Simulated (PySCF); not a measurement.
C6H12O.
Z-matrix (Å and degrees, PBE0-D3(BJ)/def2-SVP geometry), rows numbered from 1:
```
C 
O   1  1.3993
C   2  1.3518  1  116.06
C   3  1.3367  2  122.93  1  -171.26
C   4  1.5006  3  125.30  2     1.00
C   5  1.5286  4  110.91  3   119.30
C   5  1.5288  4  110.83  3  -116.90
H   1  1.0980  2  107.38  3  -177.97
H   1  1.1057  2  111.79  3   -59.08
H   1  1.1052  2  111.92  3    62.97
H   3  1.0980  2  115.60  1     9.84
H   4  1.0952  3  116.85  2  -178.36
H   5  1.1023  4  107.39  3     1.12
H   6  1.1019  5  111.11  4  -179.30
H   6  1.1002  5  111.24  4   -58.74
H   6  1.1030  5  110.90  4    61.12
H   7  1.1030  5  110.88  4   -61.09
H   7  1.1019  5  111.13  4   179.31
H   7  1.1002  5  111.22  4    58.73
```

ESP-fitted charges (e) from the PBE0/pcSseg-1 density (PySCF), one withheld:

| atom | bonded to | charge |
| --- | --- | --- |
| C1 | O2 H8 H9 H10 | -0.2333 |
| O2 | C1 C3 | -0.1795 |
| C3 | O2 C4 H11 | +0.1510 |
| C4 | C3 C5 H12 | -0.7311 |
| C5 | C4 C6 C7 H13 | +0.8014 |
| C6 | C5 H14 H15 H16 | -0.5905 |
| C7 | C5 H17 H18 H19 | ? |
| H8 | C1 | +0.1364 |
| H9 | C1 | +0.1059 |
| H10 | C1 | +0.1091 |
| H11 | C3 | +0.1056 |
| H12 | C4 | +0.2253 |
| H13 | C5 | -0.0862 |
| H14 | C6 | +0.1195 |
| H15 | C6 | +0.1397 |
| H16 | C6 | +0.1342 |
| H17 | C7 | +0.1471 |
| H18 | C7 | +0.1312 |
| H19 | C7 | +0.1490 |

Problem. What is the charge on C7?

Solution. The charges add up to the total charge, 0. The others sum to +0.6348, which leaves -0.6348 e for C7 (methyl carbon); the computed value is -0.6350, the difference coming from rounding.

Problem. Add each hydrogen's charge to the atom that carries it.

Solution. C1 +0.1181, C3 +0.2566, C4 -0.5058, C5 +0.7152, C6 -0.1971, C7 -0.2077. Atoms without hydrogen keep their charges.

Problem. Across which bond do the charges differ most?

Solution. C5–C4: +0.8014 on C5 against -0.7311 on C4, a difference of 1.5325 e.

Problem. Take the bonds between elements whose Pauling electronegativities differ by more than 0.25. In how many does the more electronegative atom carry the lower charge?

Solution. In 11 of 14; it doesn't in C1–O2, C3–H11 and C5–H13.

Problem. How much positive and how much negative charge does this set hold in all?

Solution. +2.4554 e on 13 atoms and -2.4556 e on 6.

The ESP scheme fits charges at the nuclei, held to the total charge, to the electrostatic potential on points at 1.4 to 2.0 times the van der Waals radii. The structure is a single PBE0-D3(BJ)/def2-SVP conformer in the gas phase; no vibrational or solvent corrections.

These values come from a run that also computed NMR shieldings. On Arm Neoverse V1, one thread, shared host, this took 22 s of wall time.
